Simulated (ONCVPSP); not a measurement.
Sb: ONCV pseudisation with PW91, scalar-relativistic reference atom.

Input for ONCVPSP 4.0.1:

```
# ATOM AND REFERENCE CONFIGURATION
# atsym  z   nc   nv     iexc    psfile
  Sb 51.00    7    4  -109134      upf
#
#   n    l    f
    1    0    2.00
    2    0    2.00
    2    1    6.00
    3    0    2.00
    3    1    6.00
    3    2   10.00
    4    0    2.00
    4    1    6.00
    4    2   10.00
    5    0    1.75
    5    1    3.25
#
# PSEUDOPOTENTIAL AND OPTIMIZATION
# lmax
    2
#
#   l,   rc,      ep,       ncon, nbas, qcut
    0    1.45    0.00    4    8    4.80
    1    1.55    0.00    4    9    8.90
    2    1.40    0.00    4    9    9.60
#
# LOCAL POTENTIAL
# lloc, lpopt,  rc(5),   dvloc0
    4    5    1.35    0.00
#
# VANDERBILT-KLEINMAN-BYLANDER PROJECTORs
# l, nproj, debl
    0    2    3.10
    1    2    1.90
    2    1    1.10
#
# MODEL CORE CHARGE
# icmod, fcfact, rcfact
    1    0.30    0.00
#
# LOG DERIVATIVE ANALYSIS
# epsh1, epsh2, depsh
   -5.00    5.00    0.04
#
# OUTPUT GRID
# rlmax, drl
    6.00    0.01
#
# TEST CONFIGURATIONS
# ncnf
    4
# nvcnf
#   n    l    f
    4
    4    1    6.00
    4    2   10.00
    5    0    2.00
    5    1    3.00
#
    4
    4    1    6.00
    4    2   10.00
    5    0    2.00
    5    1    2.00
#
    4
    4    1    6.00
    4    2   10.00
    5    0    2.00
    5    1    1.00
#
    4
    4    1    6.00
    4    2   10.00
    5    0    2.00
    5    1    0.00
#
```

Command:

```bash
oncvpsp.x < Sb.dat > Sb.out
```

Output (shortened: citation, most of the input echo, consistency checks and plot data are left out):

```
ONCVPSP  (Optimized Norm-Conservinng Vanderbilt PSeudopotential)
scalar-relativistic version 4.0.1

#   n    l    f        energy (Ha)
    1    0    2.00    -1.1138652E+03
    2    0    2.00    -1.6951241E+02
    2    1    6.00    -1.5219097E+02
    3    0    2.00    -3.3243032E+01
    3    1    6.00    -2.7596956E+01
    3    2   10.00    -1.8978406E+01
    4    0    2.00    -5.4840611E+00
    4    1    6.00    -3.7552709E+00
    4    2   10.00    -1.2458567E+00
    5    0    1.75    -4.8177535E-01
    5    1    3.25    -1.8466574E-01

Reference configufation results
  iterations    28
  all-electron total energy (Ha)   -6.48231173D+03

Begin loop to  construct optimized pseudo wave functions
and semi-local pseudopoentials for all angular momenta

   Wellstate for l =  0  n =  7
     eigenvalue =   2.6182
     asymptotic potential =   3.1182
     half-point radius =  3.4644

Calculating optimized projector #   1

 for l=   0

    Fraction of norm inside rc  0.132856
    Optimizing pswf for qcut=   4.80 a_B^-1,  ecut=  11.50 Ha

optimize: ERROR ps0norm > uunorm, code will stop
```

The run stopped because the continuity conditions at rc already need more norm inside rc than the all-electron wave has, so norm conservation cannot be met.

The run took about 0.53 s on one core of a shared server CPU.
